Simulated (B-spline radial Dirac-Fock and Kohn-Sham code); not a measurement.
**Two-hole binding energies of Rn⁴⁺**

System: Rn⁴⁺ in the configuration [Xe] 4f14 5d10 6s2 6p2.

Method: Dirac-Fock (average of configuration) total-energy differences with a finite nucleus, the Breit interaction including its frequency dependence, and self-energy and vacuum-polarisation corrections. Computed with a radial atomic solver. U is the two-hole binding energy less the two single-hole energies, the effective repulsion of the holes after relaxation. Each two-hole energy is an average over J within one jj subconfiguration.

| holes | E(a) (eV) | E(b) (eV) | E(ab) (eV) | U (eV) |
| --- | --- | --- | --- | --- |
| 1s⁻¹ 2p1/2⁻¹ | 98445.3 | 17383.3 | 116373.6 | 545.0 |
| 1s⁻¹ 3p3/2⁻¹ | 98445.3 | 3589.7 | 102169.9 | 134.8 |
| 2p1/2⁻² | 17383.3 | 17383.3 | 35142.0 | 375.3 |
| 2p3/2⁻² | 14664.4 | 14664.4 | 29615.6 | 286.8 |
| 2p1/2⁻¹ 3s⁻¹ | 17383.3 | 4536.1 | 22038.5 | 119.1 |
| 2s⁻¹ 3p3/2⁻¹ | 18108.2 | 3589.7 | 21809.2 | 111.2 |
| 2s⁻¹ 3d5/2⁻¹ | 18108.2 | 2939.6 | 21168.3 | 120.4 |
| 2p1/2⁻¹ 3p3/2⁻¹ | 17383.3 | 3589.7 | 21090.4 | 117.3 |
| 2p1/2⁻¹ 3d3/2⁻¹ | 17383.3 | 3067.6 | 20576.2 | 125.2 |
| 2p1/2⁻¹ 3d5/2⁻¹ | 17383.3 | 2939.6 | 20447.0 | 124.0 |
| 2p3/2⁻¹ 3p1/2⁻¹ | 14664.4 | 4210.7 | 19001.5 | 126.4 |
| 3p1/2⁻² | 4210.7 | 4210.7 | 8516.9 | 95.6 |
| 3p3/2⁻² | 3589.7 | 3589.7 | 7259.2 | 79.7 |
| 4f7/2⁻² | 275.9 | 275.9 | ? | ? |

Q: Give the missing two-hole energy and U.

A: E(ab) = 589.0 eV and U = 37.2 eV.

Run: 75 s of CPU time on 1 thread of Intel(R) Xeon(R) Platinum 8375C CPU @ 2.90GHz (shared host), peak memory 0.65 GiB.
